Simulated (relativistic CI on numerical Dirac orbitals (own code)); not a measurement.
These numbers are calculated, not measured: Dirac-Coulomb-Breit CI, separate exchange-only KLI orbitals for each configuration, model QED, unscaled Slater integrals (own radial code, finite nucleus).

CI space (outside the closed core [Kr]): 4d10.4f14.5s, 4d10.4f14.5p, 4d10.4f14.5d, 4d10.4f13.5s2, 4d10.4f14.5f, 4d10.4f14.5g, 4d10.4f13.5s.5p, 4d10.4f13.5s.5d, 4d10.4f14.6s, 4d9.4f14.5s2, 4d10.4f14.6p, 4d10.4f13.5s.5f, 4d10.4f14.6d, 4d9.4f14.5s.5p, 4d10.4f13.5s.6s, 4d10.4f14.6f, 4d10.4f13.5s.5g. Double excitations out of closed p, d and f shells are left out; levels of such configurations are missing from the list, as are those of other unlisted configurations, and high levels can miss mixing partners.

At this charge energies of transitions that change n are usually good to better than 1 %, and those within a shell (Δn = 0) to a few per cent.

Outline of the computed level scheme of Lr XLIII. Lowest level of each configuration: 4d10.4f14.5s 2S_1/2 at 0.000 eV; 4d10.4f14.5p 2P°_1/2 at 92.483 eV; 4d10.4f13.5s2 2F°_7/2 at 291.927 eV; 4d10.4f13.5s.5p 4D_7/2 at 373.770 eV; 4d10.4f14.5d 2D_3/2 at 392.336 eV; 4d10.4f14.5f 2F°_5/2 at 593.454 eV; 4d10.4f13.5s.5d 4P°_5/2 at 678.123 eV; 4d10.4f14.6s 2S_1/2 at 696.884 eV.

Some strong electric-dipole decays among the lowest 45 levels: 4d10.4f14.6s 2S_1/2 → 4d10.4f14.5p 2P°_3/2 (4.9e+12 s⁻¹); 4d10.4f13.5s.5d 2H°_11/2 → 4d10.4f13.5s.5p 2G_9/2 (2.4e+12 s⁻¹); 4d10.4f14.5d 2D_3/2 → 4d10.4f14.5p 2P°_1/2 (2.4e+12 s⁻¹); 4d10.4f13.5s.5d 2P°_3/2 → 4d10.4f13.5s.5p 2D_5/2 (2.2e+12 s⁻¹); 4d10.4f13.5s.5p 2F_5/2 → 4d10.4f13.5s2 2F°_5/2 (2.2e+12 s⁻¹); 4d10.4f13.5s.5p 2F_7/2 → 4d10.4f13.5s2 2F°_7/2 (2.2e+12 s⁻¹); 4d10.4f13.5s.5p 2G_7/2 → 4d10.4f13.5s2 2F°_5/2 (2.0e+12 s⁻¹); 4d10.4f13.5s.5p 2G_9/2 → 4d10.4f13.5s2 2F°_7/2 (2.0e+12 s⁻¹).

LS names give the leading component of a level, which can be under half, so a name can repeat, a term be missing and a line seem to break the LS rules.

Cost: the run behind this took 1.9 s (wall time) on one thread of Arm Neoverse N1. The host was shared with other jobs.
